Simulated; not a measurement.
Values are calculated unless marked as measured or tabulated.
Db3+, configuration [Rn] 5f14 6d2. Code: a radial shooting solver on a logarithmic mesh with Libxc functionals. Model: Dirac Kohn-Sham, PBEsol, spin-unpolarised, spherical densities, point nucleus; open shells fill j = l - 1/2 first.

Normalised radial functions P(r) = r R(r) (large component), r in bohr:

```
   r/bohr * 6d3/2 (the largest magnitude, 0.791, reaches the edge; | marks zero)
 0.001656                             *
 0.001928                             *
 0.002245                             *
 0.002634                             *
 0.003067                             *
 0.003599                             *
 0.004189                             *
 0.004877                             *
 0.005723                             *
 0.006663                             *
 0.007757                             *
 0.009103                             *
   0.0106                             *
  0.01234                             *
  0.01448                             |*
  0.01685                             |*
  0.01962                             |*
  0.02302                             | *
   0.0268                             | *
   0.0312                             |  *
  0.03662                             |   *
  0.04263                             |   *
  0.04963                             |    *
  0.05824                             |     *
   0.0678                             |     *
  0.07956                             |     *
  0.09262                             |    *
   0.1078                             |  *
   0.1265                             *
   0.1473                          *  |
   0.1715                       *     |
   0.2013                     *       |
   0.2343                     *       |
   0.2727                       *     |
   0.3201                            *|
   0.3726                             |    *
   0.4338                             |         *
   0.5091                             |           *
   0.5926                             |          *
   0.6899                             |      *
   0.8096                            *|
   0.9425                    *        |
    1.097            *                |
    1.288      *                      |
    1.499   *                         |
    1.759  *                          |
    2.048    *                        |
    2.384        *                    |
    2.798             *               |
    3.257                  *          |
    3.792                      *      |
     4.45                         *   |
     5.18                           * |
     6.03                            *|
    7.077                             *
    8.238                             *
```

6d3/2: eigenvalue -28.022 eV, 3 radial nodes at r = 0.126, 0.328, 0.799 bohr, <r> = 2.01 bohr, 90 % of the charge inside 2.99 bohr.

The calculation behind this took 0.21 s (wall time) on one thread (processor not recorded).
